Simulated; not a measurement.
`O[SiH]([SiH3])[GaH2]` + `C=N` → `C=N[SiH](O)[GaH2]` + SiH₄ at 500 K and 1 bar (cleavage of the Si–Si bond).

Calculated with an electronic-structure code (gas phase, PBE0-D4/def2-TZVP geometries, no zero-point term in ΔE). CBS: MP2 limit from def2 TZ/QZ plus the TZ coupled-cluster correction, frozen cores. This one scheme is used for every species. For Ga outer-core shells are correlated without core-valence functions, which leaves a few kJ/mol of doubt a bond. Scalar relativity is left out up to krypton. One conformer a species, not always the lowest.

| species | CCSD(T)/CBS energy (Eh) | H − E (kJ/mol) | S (J/(mol·K)) |
| --- | --- | --- | --- |
| `O[SiH]([SiH3])[GaH2]` | -2581.49785 | 217.9 | 476.3 |
| `C=N` | -94.52360 | 124.2 | 249.5 |
| `C=N[SiH](O)[GaH2]` | -2384.57600 | 231.7 | 466.4 |
| SiH₄ | -291.46306 | 102.4 | 230.9 |

H − E and S are ideal-gas, rigid-rotor, harmonic terms from PBE0-D4/def2-TZVP, for one conformer and one mirror image of each species. 1 Eh = 2625.50 kJ/mol, R = 8.31446 J/(mol·K).

Problem. By hand: ΔE, ΔH, ΔS and ΔG.

Solution. ΔE = (-2384.57600) + (-291.46306) − (-2581.49785) − (-94.52360) = -0.01761 Eh = -46.2 kJ/mol. Δ(H − E) = 231.7 + 102.4 − 217.9 − 124.2 = -8.0, so ΔH = -54.2 kJ/mol. ΔS = 466.4 + 230.9 − 476.3 − 249.5 = -28.5 J/(mol·K). ΔG = -54.2 − 500 × (-28.5)/1000 = -40.0 kJ/mol.

Problem. By hand: the equilibrium constant, and the temperature at which ΔG would vanish if ΔH and ΔS stayed fixed.

Solution. log₁₀ K = −ΔG/(RT ln 10) = 4.2. ΔG = 0 at ΔH/ΔS = 1902 K.

ΔH outweighs TΔS. A doubt of 5 kJ/mol in ΔE shifts log₁₀ K by 0.5 here. Other conformers and mirror images would add mixing entropy, several J/(mol·K) or more a flexible species. These are equilibria of isolated gas molecules and say nothing of rates. Largest T1 diagnostic: 0.014 (customary marks: 0.02 for closed shells, 0.045 for open ones).

Wall-clock times of runs on species here (5 to 11 atoms): PBE0-D4/def2-TZVP relaxation (4 runs), 2 to 74 s each on 2 to 4 threads, plus one NVIDIA H100 GPU for one of the runs; PBE0-D4/def2-TZVP vibrational analysis (4 runs), 9 s to 2.5 min each on 2 to 4 threads, plus one NVIDIA H100 GPU for one of the runs. They ran on AMD EPYC 7R13 or Arm Neoverse V2 (where recorded). Some hosts and some GPUs were shared, so the times are rough. The program was a development build.
